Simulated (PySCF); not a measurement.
**Assigning NMR signals**

Geometry:
```
atom   x (Å)   y (Å)   z (Å)
  N1  -0.200   3.254   1.124
  C2  -0.071   2.400   0.350
 Si3   0.145   1.040  -0.896
  C4  -1.327  -0.132  -0.884
  C5  -1.293  -1.047   0.336
  F6  -1.591  -0.293   1.445
  O7  -0.092  -1.703   0.519
  C8   1.017  -0.912   0.897
  C9   1.545  -0.080  -0.270
 F10   2.648   0.634   0.147
 H11   0.391   1.680  -2.215
 H12  -1.259  -0.755  -1.791
 H13  -2.289   0.401  -0.923
 H14  -2.053  -1.842   0.261
 H15   0.763  -0.255   1.746
 H16   1.797  -1.610   1.235
 H17   1.851  -0.767  -1.081
```

PySCF calculation with coordinates at the PBE0-D3(BJ)/def2-SVP level and shieldings: GIAO KT2/pcSseg-1; gas phase, single conformer, non-relativistic.

References, each an isolated molecule treated in the same way: $^{13}$C (183.22 ppm) and $^{1}$H (31.18 ppm) vs TMS.

Task: Assign these signals to the numbered atoms. $^{13}$C{$^{1}$H} NMR (computed): δ 109.2 (C), 107.4 (CH), 79.6 (CH), 61.7 (CH2), 20.7 (CH2).

Result: 
| δ (ppm) | atoms | environment | reason |
| --- | --- | --- | --- |
| 109.2 | C2 | nitrile carbon | typical of a nitrile |
| 107.4 | C5 | sp3 CH bonded to F and O | 2 electronegative neighbours deshield it |
| 79.6 | C9 | sp3 CH bonded to F and Si | the inductive effect lowers its shielding |
| 61.7 | C8 | sp3 CH2 bonded to O | deshielded by the electronegative neighbour |
| 20.7 | C4 | sp3 CH2 bonded to Si | – |

C2 and C5 lie closer than the usual error of such a calculation, so a measured spectrum could show them in the other order.

Task: Assign these signals to the numbered atoms. $^{1}$H NMR (400 MHz, computed): δ 5.91 (m, 1H), 4.69 (m, 1H), 4.61 (m, 1H), 4.47 (m, 1H), 4.06 (m, 1H), 1.55 (m, 1H), 0.89 (m, 1H).

Result: 
5.91 → H14, hydrogen on an sp3 CH bonded to F and O: its carbon carries F and O, hence the downfield position
4.69 → H11, hydrogen on a silicon bonded to 3 C, in a 6-membered ring
4.61 → H15, hydrogen on an sp3 CH2 bonded to O: its carbon carries O, hence the downfield position
4.47 → H17, hydrogen on an sp3 CH bonded to F and Si: its carbon carries F, hence the downfield position
4.06 → H16, hydrogen on an sp3 CH2 bonded to O: its carbon carries O, hence the downfield position
1.55 → H13, hydrogen on an sp3 CH2 bonded to Si
0.89 → H12, hydrogen on an sp3 CH2 bonded to Si: an electropositive neighbour shields it, as in TMS itself

H11 and H15 lie closer than the usual error of such a calculation, so a measured spectrum could show them in the other order.

Splittings by $^{19}$F in the carbon and heteronuclear signals aren't shown, as no couplings were computed. Shifts are as computed. Against solution values, carbons near 30 ppm lie about +2 ppm off and those near 130 ppm about -5 ppm. Of 1211 compounds with measured shifts, 218 miss one by over three times the rms of a fit or turn the order of signals round; such compounds aren't used in these exercises. Multiplicities follow the n + 1 count of equivalent neighbours, as no J values were calculated; m marks all less simple cases, F and P coupling included.

Time and hardware: the KT2/pcSseg-1 NMR shielding run behind this (17 atoms in its input) took 89 s on one thread of Arm Neoverse N1, with a peak memory of 0.94 GiB. The host was shared, so the time is rough.
